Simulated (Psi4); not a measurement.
H3AlOS2, singlet, geometry from GFN2-xTB (such geometries of metal compounds can be far from the true shape).

Psi4 was given this input:
```
memory 2 GB

molecule mol {
0 1
Al    0.355379   -0.156797    0.029220
O     1.799281   -0.863977    0.338583
H     2.664363   -1.242443    0.400968
S    -1.146580   -0.131904    1.639860
H    -0.313211   -0.770931    2.446140
S    -0.105778    0.747746   -1.914912
H    -1.327596    1.110075   -1.534793
}

set {
  basis cc-pv(d+d)z
  reference rhf
  freeze_core true
}

energy('mp2')
print_variables()
```

**Question.** Predict the nuclear repulsion energy from MP2/cc-pV(D+d)Z run with Psi4.

**Answer.** 246.4112 Eh

**Question.** Predict the number of basis functions from MP2/cc-pV(D+d)Z.

**Answer.** 98

**Question.** What is the computed total energy (MP2/cc-pV(D+d)Z)?

**Answer.** -1114.276402 Ha

**Question.** What MP2 correlation energy does MP2/cc-pV(D+d)Z give?

**Answer.** -0.5141 Eh
